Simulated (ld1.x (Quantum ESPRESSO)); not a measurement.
## Pseudopotential generation for silver: ultrasoft, PBEsol, fully relativistic.

ld1.x (Quantum ESPRESSO) 7.5 input, shortened:

```
&input
   title='Ag', zed=47., rel=2, dft='PBESOL', iswitch=3,
   config='[Kr] 4d9.5 5s0 5p0', rel_dist='average'
 /
 &inputp
   pseudotype=3, tm=.true., lloc=-2, rcloc=2.15,
   nlcc=.true.
 /
6
5S  1  0   0.00   0.00  2.30  2.60  0.0
5S  1  0   0.00   0.60  2.30  2.60  0.0
5P  2  1   0.00   0.00  2.45  3.15  0.0
5P  2  1   0.00   1.00  2.45  3.15  0.0
4D  3  2   9.50   0.00  0.90  1.10  0.0
4D  3  2   0.00   1.65  0.90  1.10  0.0
 &test
   configts(1)='4d9.5 5s0 5p0'
 /
```

Open shells are filled in proportion to 2j + 1 (rel_dist='average').

Results:

```json
{"Cutoffs needed": "90 Ry and 160 Ry (the cutoffs (Ry, on a coarse ladder) from which the occupation-weighted sum of valence levels, in a spherical-Bessel basis at the reference potential, stays within 10 and 1 mRy of its value at 400 Ry)", "Ghost test": "no extra level below or beside the all-electron valence levels (s, p1/2, p3/2, d3/2, d5/2, f tested) (spherical-Bessel basis up to 400 Ry, 20 bohr box)", "Configuration tests": "test run stopped at test 1 of 7 (negative rho)", "Lowest eigenvalue of the overlap operator": "0.47 (s channel)"}
```

Generation and tests took about 1.1 s on one core of a shared server CPU.
